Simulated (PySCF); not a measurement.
CH3FSSe, SMILES F[Se]SC.

Geometry optimised at PBE-D3(BJ)/def2-SVP. The values are those of a single conformer.

Two levels are set side by side: TDDFT-PBE/def2-SVPD (PySCF) and TDDFT-LC-ωPBE/def2-SVPD (PySCF). Vertical, same geometry. The lowest singlet is HOMO→LUMO 100 % with PBE and HOMO→LUMO 93 % with the other functional; states are paired by order. Differences are taken from unrounded values.

```csv
quantity,TDDFT-LC-ωPBE
lowest singlet excitation (eV),3.39
lowest triplet excitation (TDA) (eV),2.49
first bright state (f over 0.05) (eV),7.45
its oscillator strength,0.05
```

Q: What does TDDFT-PBE give, and how far is it from TDDFT-LC-ωPBE? (Estimate from the structure and the level; the computed values follow.)

A: 
| quantity | TDDFT-PBE | TDDFT-PBE minus TDDFT-LC-ωPBE |
|---|---|---|
| lowest singlet excitation (eV) | 3.21 | -0.18 |
| lowest triplet excitation (TDA) (eV) | 2.45 | -0.04 |
| first bright state (f over 0.05) (eV) | 6.51 | -0.94 |
| its oscillator strength | 0.05 | 0.00 |

A lower first singlet is the usual sign of a functional without exact exchange. Differences between two approximate levels are no errors against the true value.

Rough cost on one machine, each run with all the roots and properties that it gave: TDDFT-LC-ωPBE against TDDFT-PBE about 6 times.
